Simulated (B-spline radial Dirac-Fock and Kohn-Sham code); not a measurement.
## Magnetic form factor of the 5f shell of Np

System: the Np atom, configuration [Rn] 5f3 6d1 7s2 7p1 (not the ground configuration).

Input file task.json (cfg lists n, l and occupation; rrms is the nuclear radius in fm):

```json
{"items": [{
  "Z": 93,
  "q": 0,
  "cfg": [[1, 0, 2], [2, 0, 2], [2, 1, 6], [3, 0, 2], [3, 1, 6], [3, 2, 10], [4, 0, 2], [4, 1, 6], [4, 2, 10], [4, 3, 14], [5, 0, 2], [5, 1, 6], [5, 2, 10], [5, 3, 3], [6, 0, 2], [6, 1, 6], [6, 2, 1], [7, 0, 2], [7, 1, 1]],
  "A": 237,
  "rrms": 5.7436,
  "do": ["scatter"],
  "s": [0.0, 0.07, 0.09, 0.1, 0.13, 0.15, 0.19, 0.23, 0.28, 0.34, 0.42, 0.51, 0.62, 0.75, 0.92, 1.12, 1.37, 1.66, 2.03, 2.48, 3.02, 3.68, 4.49],
  "pz": [0, 0.1, 0.14, 0.19, 0.26, 0.36, 0.5, 0.69, 0.96, 1.3, 1.8, 2.5, 3.5, 4.8, 6.6, 9.1, 13.0, 17.0, 24.0, 33.0, 46.0],
  "hv_scatter": [2000, 17479.3, 20000, 30000, 50000, 200000, 500000, 1000000]
}]}
```

Command: `python xray_run.py task.json out`

Calculated with a radial atomic solver, using Dirac-Fock orbitals of the configuration average with a finite nucleus. ⟨j_K⟩ is the integral of the 5f radial density with the spherical Bessel function j_K(4πsr), s = sin θ/λ.

```
s (Å⁻¹)     ⟨j0⟩     ⟨j2⟩    ⟨j4⟩    ⟨j6⟩
      0   1.0000   0.0000  0.0000  0.0000
   0.07   0.9306   0.0273  0.0004  0.0000
   0.09   0.8883   0.0433  0.0010  0.0000
    0.1   0.8643   0.0523  0.0014  0.0000
   0.13   0.7830   0.0816  0.0037  0.0001
   0.15   0.7233   0.1020  0.0061  0.0003
   0.19   0.5982   0.1412  0.0132  0.0010
   0.23   0.4746   0.1743  0.0234  0.0024
   0.28   0.3345   0.2026  0.0392  0.0056
   0.34   0.1984   0.2160  0.0600  0.0117
   0.42   0.0752   0.2043  0.0849  0.0230
   0.51   0.0030   0.1672  0.1030  0.0376
   0.62  -0.0242   0.1120  0.1085  0.0534
   0.75  -0.0165   0.0565  0.0968  0.0648
   0.92   0.0065   0.0133  0.0681  0.0663
   1.12   0.0219  -0.0037  0.0355  0.0548
   1.37   0.0219  -0.0014  0.0100  0.0343
```

Radial moments of the shell: ⟨r²⟩ = 2.004, ⟨r⁴⟩ = 7.927, ⟨r⁶⟩ = 58.74 in powers of bohr.
